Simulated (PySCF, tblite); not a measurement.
Isomers of C5H12O2Si2, one GFN2-xTB conformer each. Single-point energies are computed at PBE0/pcSseg-1 (PySCF, gas phase, no added dispersion term), electronic only.

| SMILES | GFN2-xTB relative energy (kJ/mol) |
| --- | --- |
| C=CC[Si@@](O)([SiH3])OC=C | 150.9 |
| OCCC1=C(CO)[SiH2][SiH2]1 | 405.2 |
| C#CC[Si@H](OC)O[SiH2]C | 0.0 |

Conformers: `[CH2:1]=[CH:2][CH2:3][Si@@:4]([OH:5])([SiH3:6])[O:7][CH:8]=[CH2:9]` with C1–C2–C3–Si4 106°, C2–C3–Si4–O5 -68°, C3–Si4–O5–H 50°, C3–Si4–O7–C8 156°, Si4–O7–C8–C9 167°; `[OH:1][CH2:2][CH2:3][C:4]1=[C:5]([CH2:6][OH:7])[SiH2:8][SiH2:9]1` with H–O1–C2–C3 66°, O1–C2–C3–C4 -57°, C2–C3–C4–C5 102°, C4–C5–C6–O7 -77°, C5–C6–O7–H 58°; `[CH:1]#[C:2][CH2:3][Si@H:4]([O:5][CH3:6])[O:7][SiH2:8][CH3:9]` with C2–C3–Si4–O5 169°, C3–Si4–O5–C6 -173°, C3–Si4–O7–Si8 -43°, Si4–O7–Si8–C9 -50°.

Question: What does PBE0/pcSseg-1 give for the same structures?

Answer: 
```tsv
SMILES	PBE0/pcSseg-1 E (Eh)	PBE0/pcSseg-1 (kJ/mol)	GFN2-xTB (kJ/mol)	point group
C#CC[Si@H](OC)O[SiH2]C	-926.54056	0.0	0.0	C1
C=CC[Si@@](O)([SiH3])OC=C	-926.51303	72.3	150.9	C1
OCCC1=C(CO)[SiH2][SiH2]1	-926.43619	274.0	405.2	C1
```

Both levels put the same isomer lowest; measured from each level's own lowest isomer, the values differ by up to 131.2 kJ/mol (OCCC1=C(CO)[SiH2][SiH2]1: 405.2 against 274.0). As drawn, the lowest has a C≡C bond and an Si–O bond, which the highest lacks; the highest has a four-membered ring, an O–H bond and an Si–Si bond, which the lowest lacks.

Question: Which frontier levels, dipoles and rotational constants go with these structures?

Answer: 
```tsv
SMILES	HOMO (eV, PBE0/pcSseg-1)	LUMO (eV)	dipole (D)	A, B, C (MHz)
C#CC[Si@H](OC)O[SiH2]C	-7.41	0.79	0.98	1379, 865.6, 580.8
C=CC[Si@@](O)([SiH3])OC=C	-6.75	-0.26	1.57	1563, 711.6, 583.6
OCCC1=C(CO)[SiH2][SiH2]1	-7.34	-0.76	2.82	1382, 1004, 687.0
```

Question: What happens when harmonic zero-point energies from GFN2-xTB frequencies are added?

Answer: 
```
                   SMILES  ZPE (kJ/mol)  electronic (kJ/mol)  with ZPE (kJ/mol)
   C#CC[Si@H](OC)O[SiH2]C         402.3                  0.0                0.0
C=CC[Si@@](O)([SiH3])OC=C         401.1                 72.3               71.1
 OCCC1=C(CO)[SiH2][SiH2]1         406.3                274.0              277.9
```

The zero-point energies span 5.2 kJ/mol. The order is unchanged.

Wall times with 21 atoms in the input: PBE0/pcSseg-1 NMR shielding in PySCF (3 runs), 47 to 92 s each. They ran on one thread of Arm Neoverse N1 or Arm Neoverse V1. The hosts were shared, so the times are rough.
